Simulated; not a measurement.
Compare A (`C=CB(N)CF`) with its isomer B (`BC(F)CN=C`).

Isolated molecules relaxed with PBE0-D4/def2-TZVP; ΔE leaves out vibrations. CCSD(T)/CBS is the MP2 limit (def2-TZVPP, def2-QZVPP) plus CCSD(T) − MP2 in def2-TZVPP, frozen cores. Functionals use def2-TZVPP. B3LYP here is the variant with VWN-RPA as its local correlation; programs differ in this. Each species was taken in one conformer, which may not be the lowest.

A:

Z-matrix (Å, degrees):
```
C
F 1 1.392
B 1 1.586 2 112.7
H 1 1.098 2 107.2 3 122.2
H 1 1.098 2 107.4 3 -123.5
C 3 1.558 1 120.9 2 6.5
N 3 1.396 1 118.2 2 -174.0
C 6 1.332 3 124.0 1 -150.5
H 6 1.088 3 118.3 1 25.5
H 7 1.006 3 122.4 1 -174.9
H 7 1.006 3 124.0 1 3.4
H 8 1.086 6 122.5 3 177.7
H 8 1.088 6 121.8 3 -0.7
```

B:

Z-matrix (Å, degrees):
```
C
F 1 1.388
C 1 1.523 2 109.4
B 1 1.554 2 113.8 3 131.7
H 1 1.110 2 106.6 3 -115.4
N 3 1.442 1 111.5 2 -67.2
H 3 1.095 1 107.5 2 50.8
H 3 1.101 1 109.3 2 167.9
H 4 1.196 1 118.1 2 -178.1
H 4 1.193 1 121.2 2 5.6
C 6 1.257 3 117.6 1 -129.0
H 11 1.100 6 123.4 3 -0.2
H 11 1.089 6 119.3 3 179.9
```

(1) Which isomer does CCSD(T)/CBS put lower? Give the gap. (Best estimate.)

(2) Give E(B) − E(A) in kJ/mol with B3LYP-D4, r2SCAN-D4, CCSD(T)/def2-TZVPP, B3LYP, PBE-D4, HF/def2-TZVPP, ωB97M-V. (Estimate.)

Largest T1 diagnostic: 0.012.

Results:

(1) The program gave: A, by 256.8 kJ/mol.

(2) The calculation gave: B3LYP-D4 255.8, r2SCAN-D4 257.5, CCSD(T)/def2-TZVPP 251.9, B3LYP 254.6, PBE-D4 252.8, HF/def2-TZVPP 243.7, ωB97M-V 255.3. None reverses the order clearly.

In def2-TZVPP, CCSD(T) changes the Hartree–Fock value by +8.2 kJ/mol (the triples alone add +0.1 kJ/mol) and MP2 changes it by +13.9 kJ/mol. From PBE to PBE0 (25 % exact exchange), in def2-TZVPP and without D4, E(B) − E(A) moves by +3.3 kJ/mol.

Wall-clock times of runs on species here (13 atoms): PBE-D4/def2-TZVPP single point (2 runs), 3 to 3.2 s each; PBE0-D4/def2-TZVPP single point (2 runs), 3.2 to 3.5 s each; r2SCAN-D4/def2-TZVPP single point (2 runs), 6 to 6.5 s each; wB97M-V/def2-TZVPP single point (2 runs), 13 to 14 s each; PBE0-D4/def2-TZVP relaxation (2 runs), 61 to 73 s each; CCSD(T)/def2-TZVPP single point (2 runs), 5.8 to 6.4 min each. They ran on 4 threads of Arm Neoverse V1. The hosts were shared, and the program was a development build.
